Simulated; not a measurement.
Isolated molecules relaxed with PBE0-D4/def2-TZVP; ΔE leaves out vibrations. CCSD(T)/CBS is the MP2 limit (def2-TZVPP, def2-QZVPP) plus CCSD(T) − MP2 in def2-TZVPP, frozen cores. Double bonds are as drawn, so ΔE can hold a change between cis and trans. Functionals use def2-TZVPP. B3LYP here is the variant with VWN-RPA as its local correlation; programs differ in this. One conformer a species, not always the lowest.

`F/C=C(\Cl)BS` + CH₃NH₂ → `CNBS` + `F/C=C/Cl`  (ligand exchange at a B–C bond)

```
             level  ΔE (kJ/mol)  difference from CCSD(T)/CBS
          B3LYP-D4        -77.8                         -0.3
           ωB97X-V        -80.4                         -2.9
            B2PLYP        -80.3                         -2.8
            r2SCAN        -74.6                          2.9
             B3LYP        -83.5                         -6.0
SCS-MP2/def2-TZVPP        -78.8                         -1.3
     HF/def2-QZVPP        -88.5                        -11.0
    MP2/def2-QZVPP        -74.3                          3.2
SCS-MP2/def2-QZVPP        -78.4                         -0.9
    CCSD/CBS(def2)        -80.6                         -3.1
       CCSD(T)/CBS        -77.5                            0
```

Largest T1 diagnostic among the species: 0.014.

In def2-TZVPP, CCSD(T) changes the Hartree–Fock value by +9.9 kJ/mol (the triples alone add +3.1 kJ/mol) and MP2 changes it by +13.5 kJ/mol. The D4 term adds +5.6 kJ/mol with B3LYP and +3.0 kJ/mol with PBE0; it sums over pairs of atoms, weighted by their polarisabilities, and B3LYP, whose exchange is more repulsive, gets the larger term.

CCSD(T)/CBS has its own doubt, a few kJ/mol and more with outer-core shells, so smaller differences from it don't rank the levels.

Wall-clock times of runs on species here (6 to 10 atoms): PBE0-D4/def2-TZVPP single point (4 runs), 1.1 to 3.6 s each; wB97X-V/def2-TZVPP single point (4 runs), 3.4 to 10 s each; PBE0-D4/def2-TZVP relaxation (4 runs), 4.4 to 38 s each; CCSD(T)/def2-TZVPP single point (4 runs), 7 s to 3.1 min each. They ran on 2 to 4 threads of Arm Neoverse V1 (where recorded). Some hosts were shared, so the times are rough. The program was a development build.
